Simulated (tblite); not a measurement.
Species: C5H7BrSi2.
Atom-mapped SMILES: `[CH:1]#[C:2][C@@H:3]1[CH:4]=[CH:5][SiH2:6][Si@@H:7]1[Br:8]` (hydrogens: H9 on C1; H10 on C3; H11 on C4; H12 on C5; H13, H14 on Si6; H15 on Si7)

Computed with GFN2-xTB (tblite), gas phase: L-BFGS steps from a force-field or distance-geometry start until the largest atomic force falls under 0.01 eV/Å.

Step 39: E = -591.6159 eV
```
atom  x, y, z in Å  |  force x, y, z in eV/Å
C1      2.4559   -1.1292    0.3439    0.006  -0.015   0.000
C2      1.5038   -0.8478   -0.3252    0.008  -0.004  -0.006
C3      0.3098   -0.4477   -1.0362   -0.010   0.014  -0.004
C4      0.2822    1.0545   -1.0295   -0.044   0.021  -0.047
C5     -0.2874    1.7548   -0.0521   -0.026  -0.015  -0.019
Si6    -1.2242    0.8314    1.2946   -0.005  -0.011   0.026
Si7    -1.2389   -1.0549   -0.0488    0.010   0.011   0.019
Br8    -0.7697   -3.0817    0.7860   -0.032   0.010   0.033
H9      3.3022   -1.4028    0.8981    0.024  -0.020  -0.008
H10     0.3595   -0.8337   -2.0591   -0.001   0.016  -0.001
H11     0.7966    1.5421   -1.8486    0.046   0.014  -0.015
H12    -0.2274    2.8340   -0.0745    0.003  -0.010   0.024
H13    -0.4448    0.6833    2.5256    0.001   0.016   0.029
H14    -2.5069    1.4699    1.5990   -0.011  -0.022  -0.019
H15    -2.3151   -1.3643   -0.9953    0.031  -0.004  -0.012
```

Step 40: E = -591.6163 eV
```
atom  x, y, z in Å  |  force x, y, z in eV/Å
C1      2.4577   -1.1300    0.3397    0.014  -0.013   0.004
C2      1.5041   -0.8477   -0.3265    0.003  -0.007  -0.022
C3      0.3097   -0.4481   -1.0362   -0.034   0.019  -0.006
C4      0.2834    1.0540   -1.0293   -0.040   0.036  -0.031
C5     -0.2862    1.7542   -0.0514   -0.028  -0.012  -0.004
Si6    -1.2270    0.8308    1.2941    0.008   0.012   0.018
Si7    -1.2380   -1.0544   -0.0474   -0.016  -0.018  -0.002
Br8    -0.7673   -3.0801    0.7901   -0.034   0.015   0.030
H9      3.3056   -1.4014    0.8914    0.037  -0.027   0.004
H10     0.3559   -0.8341   -2.0588    0.009   0.013  -0.008
H11     0.8021    1.5418   -1.8457    0.039   0.012  -0.015
H12    -0.2235    2.8339   -0.0699    0.003  -0.028   0.015
H13    -0.4534    0.6836    2.5286    0.004   0.018   0.029
H14    -2.5102    1.4704    1.5916   -0.018  -0.019  -0.015
H15    -2.3174   -1.3649   -0.9924    0.054   0.000   0.004
```

Step 41: E = -591.6170 eV
```
atom  x, y, z in Å  |  force x, y, z in eV/Å
C1      2.4600   -1.1315    0.3342    0.019  -0.007   0.006
C2      1.5050   -0.8472   -0.3289   -0.002  -0.010  -0.035
C3      0.3094   -0.4481   -1.0365   -0.049   0.020  -0.006
C4      0.2841    1.0541   -1.0299   -0.024   0.042  -0.005
C5     -0.2854    1.7532   -0.0510   -0.027  -0.005   0.013
Si6    -1.2303    0.8303    1.2938    0.023   0.034   0.005
Si7    -1.2368   -1.0538   -0.0454   -0.042  -0.046  -0.023
Br8    -0.7659   -3.0778    0.7962   -0.033   0.018   0.027
H9      3.3104   -1.4004    0.8830    0.042  -0.033   0.010
H10     0.3518   -0.8344   -2.0589    0.017   0.009  -0.016
H11     0.8101    1.5413   -1.8425    0.020   0.009  -0.008
H12    -0.2186    2.8332   -0.0636    0.001  -0.042   0.004
H13    -0.4647    0.6850    2.5337    0.007   0.021   0.024
H14    -2.5147    1.4702    1.5827   -0.026  -0.015  -0.011
H15    -2.3190   -1.3660   -0.9888    0.075   0.004   0.017
```

Step 42: E = -591.6179 eV
```
atom  x, y, z in Å  |  force x, y, z in eV/Å
C1      2.4630   -1.1339    0.3272    0.019   0.002   0.002
C2      1.5068   -0.8462   -0.3330   -0.006  -0.015  -0.038
C3      0.3087   -0.4476   -1.0375   -0.046   0.014  -0.004
C4      0.2845    1.0549   -1.0311    0.000   0.032   0.023
C5     -0.2850    1.7518   -0.0506   -0.016   0.006   0.026
Si6    -1.2339    0.8304    1.2941    0.032   0.043  -0.008
Si7    -1.2355   -1.0532   -0.0433   -0.051  -0.059  -0.033
Br8    -0.7662   -3.0747    0.8047   -0.028   0.015   0.026
H9      3.3167   -1.4001    0.8727    0.031  -0.034   0.006
H10     0.3478   -0.8342   -2.0598    0.021   0.006  -0.020
H11     0.8203    1.5406   -1.8392   -0.010   0.008   0.008
H12    -0.2126    2.8315   -0.0563   -0.004  -0.040  -0.008
H13    -0.4791    0.6883    2.5415    0.009   0.025   0.009
H14    -2.5209    1.4691    1.5733   -0.031  -0.010  -0.010
H15    -2.3190   -1.3688   -0.9848    0.081   0.007   0.019
```

Question: Estimate the geometry and energy of step 43. (The exact step hangs on the optimiser's Hessian estimate; all steps are aligned on step 42, rigid shifts and turns removed.)

Answer: E = -591.6187 eV, largest force 0.064 eV/Å
```
atom  x, y, z in Å  |  force x, y, z in eV/Å
C1      2.4655   -1.1361    0.3213    0.011   0.012  -0.007
C2      1.5091   -0.8450   -0.3376   -0.006  -0.022  -0.026
C3      0.3078   -0.4469   -1.0389   -0.022   0.001   0.001
C4      0.2848    1.0559   -1.0320    0.018   0.007   0.040
C5     -0.2852    1.7506   -0.0501    0.000   0.012   0.028
Si6    -1.2363    0.8315    1.2949    0.024   0.029  -0.014
Si7    -1.2348   -1.0531   -0.0421   -0.034  -0.041  -0.020
Br8    -0.7688   -3.0718    0.8122   -0.019   0.006   0.028
H9      3.3219   -1.4009    0.8645    0.009  -0.031  -0.008
H10     0.3459   -0.8333   -2.0615    0.016   0.007  -0.015
H11     0.8285    1.5399   -1.8367   -0.036   0.012   0.025
H12    -0.2079    2.8294   -0.0509   -0.008  -0.017  -0.013
H13    -0.4913    0.6928    2.5492    0.011   0.027  -0.009
H14    -2.5265    1.4672    1.5675   -0.028  -0.007  -0.013
H15    -2.3169   -1.3723   -0.9819    0.064   0.006   0.003
```

The energy changes by -0.0007 eV. The first-order estimate −F·Δx gives -0.0011 eV and the mean of the old and new forces, exact on a quadratic surface, -0.0007 eV. The step makes an angle of 77° with the force vector and moves no atom by more than 0.015 Å.

The cost below is that of the whole relaxation. Time: 3.1 s wall. Hardware: one thread of an Intel Xeon at 2.70 GHz, shared host.
